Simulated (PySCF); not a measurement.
Species: C₅H₄N₂OSe.
Numbering: `[CH3:1][O:2][c:3]1[cH:4][se:5][c:6]([C:7]#[N:8])[n:9]1` (hydrogens: H10, H11, H12 on C1; H13 on C4)

A PySCF run (density fitting, gas phase, GFN2-xTB geometry) gave HOMO -9.46 eV, LUMO -0.61 eV, dipole 3.30 D and E = -2774.999 Eh.

Problem. Which of these levels was it?
A. LC-wPBE/pcSseg-0
B. wB97X/3-21G
C. PBE0/pcSseg-1

Solution. A. It is LC-wPBE/pcSseg-0. All candidates on this geometry:

```json
{"level and settings": "PBE0/pcSseg-1", "kind": "global hybrid", "basis functions": "197", "SCF cycles": "14", "E (Eh)": "-2778.1565", "HOMO (eV)": "-6.89", "LUMO (eV)": "-2.43", "dipole (D)": "3.82"}
{"level and settings": "wB97X/3-21G, damping 0.3 at the start, DIIS from the seventh cycle", "kind": "range-separated hybrid", "basis functions": "102", "SCF cycles": "15", "E (Eh)": "-2765.6336", "HOMO (eV)": "-8.64", "LUMO (eV)": "-0.04", "dipole (D)": "3.15"}
{"level and settings": "LC-wPBE/pcSseg-0", "kind": "range-separated hybrid", "basis functions": "105", "SCF cycles": "14", "E (Eh)": "-2774.9992", "HOMO (eV)": "-9.46", "LUMO (eV)": "-0.61", "dipole (D)": "3.30"}
```

The nearest other candidate, by the summed differences of HOMO and LUMO, is wB97X/3-21G: its HOMO differs by +0.82 eV and its LUMO by +0.57 eV. Cycle counts include a coarse-grid stage where the run had one.

The values belong to the conformer `[CH3:1][O:2][c:3]1[cH:4][se:5][c:6]([C:7]#[N:8])[n:9]1`: C1–O2–C3–C4 180°.

Wall times with 13 atoms in the input: wB97X/3-21G indirect spin-spin coupling, 10 s on one thread of AMD EPYC 9R14; LC-wPBE/pcSseg-0 NMR shielding, 21 s on one thread of AMD EPYC 9R14; PBE0/pcSseg-1 NMR shielding, 33 s on one thread of Arm Neoverse V1. The times give a sense of scale, and aren't a controlled comparison. The hosts were shared with other jobs.
